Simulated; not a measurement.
Rg80+, 31 electrons, occupied as [Ar] 3d10 4s2 4p1 (not the ground configuration). Method: Dirac Kohn-Sham, BLYP, spin-unpolarised, spherical densities, finite nucleus; open shells fill j = l - 1/2 first; Fermi nuclear charge, rms radius 6.05 fm (estimated from 0.836 A^(1/3) + 0.57 fm); computed with a radial shooting solver on a logarithmic mesh with Libxc functionals.

Normalised radial functions P(r) = r R(r) (large component), r in bohr:

```
   r/bohr * 3d5/2 (the largest magnitude, 3.07, reaches the edge; | marks zero)
 0.000816 *
  0.00116 *
  0.00165 *
 0.002346 *
 0.003336 *
 0.004743 *
 0.006744 |*
 0.009666 |*
  0.01374 |  *
  0.01954 |      *
  0.02779 |             *
  0.03951 |                          *
  0.05618 |                                          *
  0.07989 |                                                      *
   0.1145 |                                                   *
   0.1628 |                               *
   0.2315 |          *
   0.3292 | *
   0.4681 *
   0.6656 *
```

3d5/2: eigenvalue -11482.1 eV, 0 radial nodes, <r> = 0.108 bohr, 90 % of the charge inside 0.166 bohr.

Cost: the run behind this took 0.12 s of wall time on one thread (processor not recorded).
